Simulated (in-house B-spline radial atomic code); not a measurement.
Orbital energies and mean radii along the 53-electron series, configuration [Kr] 4d10 4f7. The effective charge is n√(-2ε), a non-relativistic measure. Computed with an all-electron radial atomic-structure program (B-spline basis): Dirac-Hartree-Fock, average of the configuration, finite nuclei.

```
  ion   Z  energy of 4d5/2 (Eh)  mean radius of 4d5/2 (bohr)  energy of 4s1/2 (Eh)  mean radius of 4s1/2 (bohr)  energy of 4p1/2 (Eh)  mean radius of 4p1/2 (bohr)  energy of 4p3/2 (Eh)  mean radius of 4p3/2 (bohr)  effective charge of 4d5/2
Er15+  68               -18.514                      0.56301               -29.167                      0.50244               -25.937                      0.50973               -24.233                      0.53634                      24.34
Tm16+  69                     ?                            ?                     ?                            ?                     ?                            ?                     ?                            ?                          ?
Yb17+  70               -21.952                       0.5332               -33.533                      0.47967               -30.092                      0.48518               -28.081                       0.5118                     26.504
Lu18+  71               -23.773                      0.51945                -35.84                       0.4689               -32.292                      0.47363               -30.111                      0.50029                     27.581
Hf19+  72                -25.66                      0.50638                -38.23                      0.45853               -34.573                      0.46254               -32.211                      0.48924                     28.655
Ta20+  73               -27.613                      0.49395               -40.703                      0.44853               -36.936                      0.45189                -34.38                      0.47863                     29.726
 W21+  74               -29.633                      0.48212               -43.259                      0.43889               -39.381                      0.44163               -36.619                      0.46845                     30.794
Re22+  75               -31.718                      0.47085               -45.899                      0.42959               -41.908                      0.43177               -38.927                      0.45866                     31.859
Os23+  76                     ?                            ?                     ?                            ?                     ?                            ?                     ?                            ?                          ?
Ir24+  77               -36.083                      0.44982               -51.432                      0.41193               -47.211                      0.41311               -43.748                      0.44019                      33.98
Pt25+  78               -38.364                         0.44               -54.326                      0.40355               -49.989                      0.40428               -46.262                      0.43147                     35.038
Au26+  79                     ?                            ?                     ?                            ?                     ?                            ?                     ?                            ?                          ?
Hg27+  80               -43.118                       0.4216               -60.374                      0.38759               -55.799                      0.38754               -51.495                      0.41498                     37.146
Tl28+  81               -45.593                      0.41296               -63.529                      0.37999               -58.833                      0.37959               -54.215                      0.40717                     38.196
Pb29+  82               -48.131                      0.40468               -66.772                      0.37264               -61.954                       0.3719               -57.002                      0.39963                     39.245
Bi30+  83               -50.735                      0.39672               -70.106                       0.3655               -65.163                      0.36447               -59.859                      0.39236                     40.293
Po31+  84               -53.402                      0.38907               -73.529                      0.35859               -68.462                      0.35727               -62.784                      0.38533                     41.338
```

Fill in the row of Tm16+.

energy of 4d5/2 (Eh): -20.199; mean radius of 4d5/2 (bohr): 0.54771; energy of 4s1/2 (Eh): -31.308; mean radius of 4s1/2 (bohr): 0.49084; energy of 4p1/2 (Eh): -27.974; mean radius of 4p1/2 (bohr): 0.4972; energy of 4p3/2 (Eh): -26.121; mean radius of 4p3/2 (bohr): 0.52381; effective charge of 4d5/2: 25.424.

Fill in the row of Os23+.

energy of 4d5/2 (Eh): -33.868; mean radius of 4d5/2 (bohr): 0.46009; energy of 4s1/2 (Eh): -48.623; mean radius of 4s1/2 (bohr): 0.42061; energy of 4p1/2 (Eh): -44.518; mean radius of 4p1/2 (bohr): 0.42227; energy of 4p3/2 (Eh): -41.303; mean radius of 4p3/2 (bohr): 0.44925; effective charge of 4d5/2: 32.921.

Fill in the row of Au26+.

energy of 4d5/2 (Eh): -40.709; mean radius of 4d5/2 (bohr): 0.4306; energy of 4s1/2 (Eh): -57.307; mean radius of 4s1/2 (bohr): 0.39544; energy of 4p1/2 (Eh): -52.851; mean radius of 4p1/2 (bohr): 0.39577; energy of 4p3/2 (Eh): -48.845; mean radius of 4p3/2 (bohr): 0.42307; effective charge of 4d5/2: 36.093.

How does the screening of 4d5/2 change?

Z less the effective charge goes from 43.66 at Z = 68 to 42.66 at Z = 84; as the effective charge is taken from the energy by the non-relativistic formula, relativistic binding enters this too.

Timing: 17 timed runs behind this took 0.77 to 2.1 s of wall time each (median 1 s), on one thread (processor not recorded).
